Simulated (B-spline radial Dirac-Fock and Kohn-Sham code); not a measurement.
Electron momentum distribution of Po⁶⁷⁺: Compton profiles

System: polonium as Po⁶⁷⁺, [Ne] 3s2 3p5.

Input of the calculation (task.json; shells as n, l, electrons):

```json
{"items": [{
  "Z": 84,
  "q": 67,
  "cfg": [[1, 0, 2], [2, 0, 2], [2, 1, 6], [3, 0, 2], [3, 1, 5]],
  "A": 209,
  "rrms": 5.5628,
  "do": ["scatter"],
  "s": [0.0, 0.05, 0.06, 0.07, 0.09, 0.11, 0.13, 0.16, 0.2, 0.24, 0.29, 0.36, 0.44, 0.54, 0.66, 0.81, 0.99, 1.22, 1.49, 1.83, 2.24, 2.74, 3.36],
  "pz": [0, 0.1, 0.2, 0.3, 0.4, 0.5, 0.6, 0.8, 1.0, 1.2, 1.4, 1.6, 1.8, 2.0, 2.5, 3.0, 4.0, 5.0, 7.0, 10.0, 15.0, 20.0, 30.0, 40.0, 60.0, 100.0],
  "hv_scatter": [1000, 5000, 10000, 20000, 30000, 50000, 100000, 200000]
}]}
```

Command: `python xray_run.py task.json out`

Calculated with a radial atomic solver, using the impulse approximation on Dirac-Fock orbitals of the configuration average with a finite nucleus. pz is in atomic units of momentum; subshell profiles are per electron, for a selection of subshells; open shells are spread over both j values by their weights.

```csv
pz,J total,J 1s1/2,J 2p1/2,J 3s1/2,J 3p3/2
0,0.4790,0.00852,0.0146,0.0601,0.0381
0.8,0.4774,0.00852,0.0146,0.0594,0.0381
1,0.4766,0.00852,0.0146,0.0590,0.0381
1.2,0.4755,0.00852,0.0146,0.0585,0.0381
1.4,0.4742,0.00851,0.0146,0.0580,0.0381
1.6,0.4728,0.00851,0.0146,0.0574,0.0381
1.8,0.4712,0.00851,0.0146,0.0567,0.0381
2,0.4694,0.00851,0.0146,0.0559,0.0380
2.5,0.4640,0.00850,0.0146,0.0537,0.0380
3,0.4576,0.00849,0.0146,0.0511,0.0378
4,0.4414,0.00847,0.0146,0.0450,0.0373
5,0.4214,0.00845,0.0145,0.0383,0.0363
7,0.3728,0.00838,0.0145,0.0253,0.0325
10,0.2919,0.00823,0.0143,0.0116,0.0233
15,0.1851,0.00789,0.0133,0.00553,0.00863
20,0.1281,0.00745,0.0117,0.00524,0.00284
30,0.07263,0.00636,0.00757,0.00192,0.00197
40,0.04113,0.00520,0.00421,0.000384,0.00130
60,0.01491,0.00317,0.00117,0.000183,0.000289
100,0.003416,0.00108,0.000127,7.71e-05,1.75e-05
```

J(0) = 0.4790. The 3p3/2 subshell gives the largest part, 27 %.

Mean momentum ⟨p⟩ by subshell (a.u.): 1s1/2 94.4, 2s1/2 34.1, 2p1/2 44.4, 2p3/2 37.6, 3s1/2 18.6, 3p1/2 22.0, 3p3/2 20.1.
